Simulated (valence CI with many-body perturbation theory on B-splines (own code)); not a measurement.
**Level structure of Mt104+**

Level of theory: relativistic CI+MBPT: three valence electrons over a frozen Dirac-Fock core [He], radial functions for each j: 11 s, 11 p, 10 d, 8 f, 5 g, 2 h, with the one-electron correlation potential Σ1, the two-electron term Σ2, the three-electron term Σ3, Breit, model QED; selected CI, second order for the rest, scaled by the run's own slope (own B-spline code, finite nucleus).

No measured spectrum was set against this ion. As an estimate, large intervals hold to a few tenths of a per cent, small ones and those within an open d or f shell to about a per cent.

Levels 1 to 45 of 197, with energies above the lowest level, (2s^2 2p1/2) J=1/2. "Leading %" is the weight of the configuration and term that name the level; weights of strongly mixed levels are sums over their largest components and can fall short. In the jj column 3d3/2^4 stands for four electrons in 3d with j = 3/2. Lifetimes count E1, E2, E3, M1 and M2 decay at the calculated energies, and are blank where another channel may lead or the interval is too uncertain; long ones can be off by a factor of two.

```csv
No.,Configuration,Term,J,E (eV),Leading %,g,Leading jj,Lifetime
1,2s2.2p,2P°,1/2,0,100,0.534,2s^2 2p1/2 (100 %),
2,2s.2p2,4P,1/2,514,46,1.892,2s 2p1/2^2 (100 %),18.4 ps
3,2s2.2p,2P°,3/2,9830,99,1.251,2s^2 2p3/2 (99 %),105 fs
4,2s.2p2,4P,3/2,10168,89,1.563,2s 2p1/2 2p3/2 (100 %),87.1 fs
5,2s.2p2,2D,5/2,10204,66,1.235,2s 2p1/2 2p3/2 (100 %),5.03 ps
6,2s.2p2,2D,3/2,10349,60,0.926,2s 2p1/2 2p3/2 (100 %),1.14 fs
7,2s.2p2,2P,1/2,10355,67,1.274,2s 2p1/2 2p3/2 (100 %),1.10 fs
8,2p3,2P°,3/2,10866,50,1.254,2p1/2^2 2p3/2 (99 %),1.53 fs
9,2s.2p2,4P,5/2,20028,66,1.372,2s 2p3/2^2 (100 %),4.56 fs
10,2s.2p2,2S,1/2,20225,67,1.865,2s 2p3/2^2 (100 %),1.43 fs
11,2s.2p2,2P,3/2,20227,56,1.126,2s 2p3/2^2 (100 %),738 as
12,2p3,4S°,3/2,20597,56,1.394,2p1/2 2p3/2^2 (100 %),748 as
13,2p3,2D°,5/2,20610,100,1.108,2p1/2 2p3/2^2 (100 %),763 as
14,2p3,2P°,1/2,20723,100,0.534,2p1/2 2p3/2^2 (100 %),731 as
15,2s2.3s,2S,1/2,28605,98,1.948,2s^2 3s (98 %),430 as
16,2s2.3p,2P°,1/2,28758,96,0.621,2s^2 3p1/2 (96 %),8.81 fs
17,2s.2p.3s,4P°,1/2,28922,87,2.339,2s 2p1/2 3s (99 %),470 as
18,2s.2p.3s,4P°,3/2,28953,56,1.455,2s 2p1/2 3s (100 %),433 as
19,2s.2p.3s,2P°,1/2,29029,96,0.560,2s 2p1/2 3s (98 %),501 as
20,2s.2p.3p,4D,1/2,29045,72,0.192,2s 2p1/2 3p1/2 (100 %),771 as
21,2s.2p.3p,4D,3/2,29073,38,1.009,2s 2p1/2 3p1/2 (100 %),295 as
22,2s.2p.3p,4P,1/2,29189,44,1.828,2s 2p1/2 3p1/2 (99 %),472 as
23,2p2.3s,4P,1/2,29519,44,1.951,2p1/2^2 3s (98 %),516 as
24,2p2.3p,2P°,1/2,29625,48,0.611,2p1/2^2 3p1/2 (98 %),195 as
25,2p3,2P°,3/2,30536,50,1.248,2p3/2^3 (100 %),499 as
26,2s2.3p,2P°,3/2,31664,98,1.297,2s^2 3p3/2 (98 %),5.51 fs
27,2s2.3d,2D,3/2,31751,98,0.763,2s^2 3d3/2 (98 %),98.6 as
28,2s.2p.3p,4P,3/2,31980,33,1.382,2s 2p1/2 3p3/2 (100 %),1.84 fs
29,2s.2p.3p,2D,5/2,32014,43,1.261,2s 2p1/2 3p3/2 (100 %),6.56 fs
30,2s.2p.3p,2D,3/2,32026,43,1.187,2s 2p1/2 3p3/2 (100 %),870 as
31,2s.2p.3p,2P,1/2,32032,44,1.356,2s 2p1/2 3p3/2 (100 %),505 as
32,2s.2p.3d,4F°,3/2,32053,65,0.587,2s 2p1/2 3d3/2 (100 %),336 as
33,2s.2p.3d,2F°,5/2,32087,40,0.943,2s 2p1/2 3d3/2 (100 %),650 as
34,2s.2p.3d,2P°,3/2,32108,30,1.061,2s 2p1/2 3d3/2 (100 %),88.0 as
35,2s.2p.3d,4D°,1/2,32114,51,0.465,2s 2p1/2 3d3/2 (100 %),80.4 as
36,2s2.3d,2D,5/2,32369,98,1.166,2s^2 3d5/2 (98 %),127 as
37,2p2.3p,2P°,3/2,32552,36,1.294,2p1/2^2 3p3/2 (97 %),776 as
38,2p2.3d,2D,3/2,32620,44,0.762,2p1/2^2 3d3/2 (98 %),601 as
39,2s.2p.3d,4P°,5/2,32675,32,1.280,2s 2p1/2 3d5/2 (100 %),127 as
40,2s.2p.3d,2F°,7/2,32708,44,1.178,2s 2p1/2 3d5/2 (100 %),128 as
41,2s.2p.3d,2F°,5/2,32725,43,1.055,2s 2p1/2 3d5/2 (100 %),126 as
42,2s.2p.3d,2P°,3/2,32734,39,1.148,2s 2p1/2 3d5/2 (99 %),126 as
43,2p2.3d,2D,5/2,33244,38,1.167,2p1/2^2 3d5/2 (98 %),127 as
44,2s2.4s,2S,1/2,38197,98,1.973,2s^2 4s (98 %),654 as
45,2s2.4p,2P°,1/2,38254,98,0.637,2s^2 4p1/2 (98 %),1.17 fs
```

The ionisation energy to 2s2 1S_0 of the next ion comes out as 49351 eV (NIST: 49400 ± 600 eV (theoretical)). All 197 levels together are meant to be complete up to 44796 eV.

Time and hardware: the calculation behind this took 42 s (wall time) on one thread of AMD EPYC 9R45 (Zen 5). The host was shared with other jobs.
